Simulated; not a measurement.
Consider the redistribution: `[GeH][Br]` + `C[S][SnH]([Cl])[Cl]` → `C[S][GeH]` + `[Cl][SnH]([Cl])[Br]`.

Isolated molecules relaxed with PBE0-D4/def2-TZVP; ΔE leaves out vibrations. CCSD(T)/CBS is the MP2 limit (def2-TZVPP, def2-QZVPP) plus CCSD(T) − MP2 in def2-TZVPP, frozen cores. Functionals use def2-TZVPP. def2 core potentials past Kr. For Br, Ge, Sn outer-core shells are correlated without core-valence functions, which leaves a few kJ/mol of doubt a bond. Scalar relativity is left out up to krypton. Each species was taken in one conformer, which may not be the lowest.

`[GeH][Br]`:

Z-matrix (Å, degrees):
```
Ge
Br 1 2.339
H 1 1.598 2 93.3
```

`C[S][SnH]([Cl])[Cl]`:

```xyz
9

C     0.970    1.207    0.484
S     1.110   -0.560    0.891
Sn   -0.761   -1.361   -0.307
Cl   -0.540   -0.734   -2.532
Cl   -2.645   -0.208    0.408
H     0.031    1.620    0.851
H     1.799    1.695    0.995
H     1.065    1.370   -0.589
H    -1.030   -3.031   -0.201
```

`C[S][GeH]`:

```xyz
7

C     0.541    0.776    0.615
S     0.018   -0.935    0.324
Ge   -1.129   -0.814   -1.537
H     0.173    1.435   -0.172
H     1.630    0.815    0.640
H     0.151    1.108    1.577
H    -1.384   -2.384   -1.447
```

`[Cl][SnH]([Cl])[Br]`:

Z-matrix (Å, degrees):
```
Sn
Cl 1 2.303
Br 1 2.448 2 107.9
Cl 1 2.303 2 107.0 3 115.9
H 1 1.693 2 110.8 3 -123.2
```

| level | ΔE (eV) |
| --- | --- |
| ωB97M-V | -0.19 |
| PBE-QIDH | -0.24 |
| r2SCAN0 | -0.26 |
| SCS-MP2/def2-TZVPP | -0.21 |

What does CCSD(T)/CBS give? (An estimate is asked.)

Computed: -0.25 eV. The listed levels differ from it by 0.06, 0.01, -0.01, 0.04 eV.

Largest T1 diagnostic among the species: 0.015.

In def2-TZVPP, CCSD(T) changes the Hartree–Fock value by −0.04 eV (the triples alone add −0.02 eV) and MP2 changes it by −0.05 eV. Leaving LDA and LC-ωPBE aside and taking each functional with its dispersion term where it has one, the values, not all of them listed here, spread over 0.09 eV, from r2SCAN-D4 to BHLYP-D4. LDA lies −0.04 eV from PBE without D4.

CCSD(T)/CBS has its own doubt, a few kJ/mol and more with outer-core shells, so smaller differences from it don't rank the levels.

Wall-clock times of runs on species here (3 to 9 atoms): PBE0-D4/def2-TZVPP single point (4 runs), 1.2 to 6 s each on 2 to 4 threads; r2SCAN-D4/def2-TZVPP single point (4 runs), 2.2 to 7 s each on 2 to 4 threads; CCSD(T)/def2-TZVPP single point (4 runs), 5.5 to 20 s each on 2 to 4 threads, plus one NVIDIA H100 GPU for 2 of the runs; PBE0-D4/def2-TZVP vibrational analysis (3 runs), 36 s each on 2 to 4 threads, plus one NVIDIA H100 GPU for one of the runs. They ran on AMD EPYC 7R13 or Arm Neoverse V2 (where recorded). Some hosts and some GPUs were shared with other jobs. The program was a development build.
